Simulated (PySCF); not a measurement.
## At+: ionisation energy

At+ [Xe] 4f14 5d10 6s2 6p4 (3P) → At(2+) [Xe] 4f14 5d10 6s2 6p3 (4S), as a difference of total energies. All numbers are calculated (PySCF 2.14, a scalar-relativistic core potential, in aug-cc-pVTZ-PP with one added diffuse shell each of d, f type with ECP60MDF (6s5p5d3f, 67 functions)). Correlated levels: valence: 5s2 5p6 5d10 frozen. The calculations carry no spin-orbit coupling.

```tsv
method	ionisation energy (eV)
UHF	16.642
MP2 (valence)	17.260
SCS-MP2 (valence)	17.319
CCSD (valence)	17.383
CCSD(T) (valence)	17.407
```

Q: How much does correlation contribute at CCSD(T) (valence)?

A: 17.407 − (16.642) = 0.765 eV, measured against UHF.

Spin-orbit coupling is strong in these open shells (close to jj coupling). The scalar numbers leave it out and a first-order estimate fails, so it can dominate the gap to the real levels.

Errors of the correlated levels include the incompleteness of this basis and the frozen core.

For comparison: 17.88 ± 0.02 eV (semi-empirical (NIST evaluation); NIST Atomic Spectra Database, ionization energies).
